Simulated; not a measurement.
Removal energies from neutral einsteinium, [Rn] 5f11 7s2, by Delta-SCF beside the eigenvalue of the level emptied. Calculated with a radial shooting solver on a logarithmic mesh with Libxc functionals: scalar-relativistic Kohn-Sham, LDA (Slater exchange, Perdew-Wang correlation), spin-polarised, spherical densities, finite nucleus; Fermi nuclear charge, rms radius of each element as measured or else 0.836 A^(1/3) + 0.57 fm. Open shells are filled with parallel spins first.

removed from              final configuration  Delta-SCF (eV)  -eigenvalue (eV)
7s                              [Rn] 5f11 7s1           6.651             4.137
5f                              [Rn] 5f10 7s2           9.773             3.869
6p                          [Hg] 5f11 6p5 7s2          29.102            24.222
6s            [Xe] 4f14 5d10 5f11 6s1 6p6 7s2          62.946            57.416

Timing: 5 timed runs behind this took 0.27 to 2.9 s of wall time each (median 0.27 s), on one thread (processor not recorded).
